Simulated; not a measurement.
Program: an electronic-structure code. Geometries: PBE0-D4/def2-TZVP. ΔE: electronic, gas phase. CCSD(T)/CBS is the MP2 limit (def2-TZVPP, def2-QZVPP) plus CCSD(T) − MP2 in def2-TZVPP, frozen cores. Functionals use def2-TZVPP. B3LYP here is the variant with VWN-RPA as its local correlation; programs differ in this. For Ge outer-core shells are correlated without core-valence functions, which leaves a few kJ/mol of doubt a bond. Scalar relativity is left out up to krypton. Each species was taken in one conformer, which may not be the lowest. Close contacts that the SMILES don't draw, and that count in the energies: Cl···B 2.14 Å in `S[SiH2]BCCl`.

Reaction (redistribution): `[CH3][GeH]([NH2])[OH]` + `S[SiH2]BCCl` → `[NH2][GeH]([OH])[CH2]Cl` + `CB[SiH2]S`

Q: Is it downhill or uphill in electronic energy at CCSD(T)/CBS, and by how much? (An estimate is asked.)

A: the program gave: Uphill: ΔE = +20.5 kJ/mol.

Q: What do these levels give: PBE-D4, r2SCAN-D4, PBE0-D4, B3LYP-D4, ωB97M-V, r2SCAN, PBE0, MP2/def2-TZVPP, SCS-MP2/def2-TZVPP, CCSD/def2-TZVPP, SCS-MP2/def2-QZVPP, HF/CBS(def2)? (An estimate is asked.)

A: Computed: PBE-D4 26.7, r2SCAN-D4 22.4, PBE0-D4 23.2, B3LYP-D4 15.8, ωB97M-V 20.9, r2SCAN 21.8, PBE0 20.6, MP2/def2-TZVPP 27.2, SCS-MP2/def2-TZVPP 19.9, CCSD/def2-TZVPP 15.3, SCS-MP2/def2-QZVPP 18.9, HF/CBS(def2) -8.1 kJ/mol.

Largest T1 diagnostic among the species: 0.012.

In def2-TZVPP, CCSD(T) changes the Hartree–Fock value by +28.9 kJ/mol (the triples alone add +6.0 kJ/mol) and MP2 changes it by +34.8 kJ/mol. The D4 term adds +5.0 kJ/mol with B3LYP and +2.5 kJ/mol with PBE0; it sums over pairs of atoms, weighted by their polarisabilities, and B3LYP, whose exchange is more repulsive, gets the larger term.

Wall times of runs on species here (11 atoms): PBE-D4/def2-TZVPP single point (4 runs), 1.4 to 4.7 s each on 2 to 4 threads; CCSD(T)/def2-TZVPP single point (4 runs), 6.5 s to 6 min each on 2 to 4 threads, plus one NVIDIA H100 GPU for one of the runs. They ran on various AMD EPYC, Arm Neoverse and Intel Xeon processors. The hosts and some GPUs were shared, so the times are rough. The program was a development build.
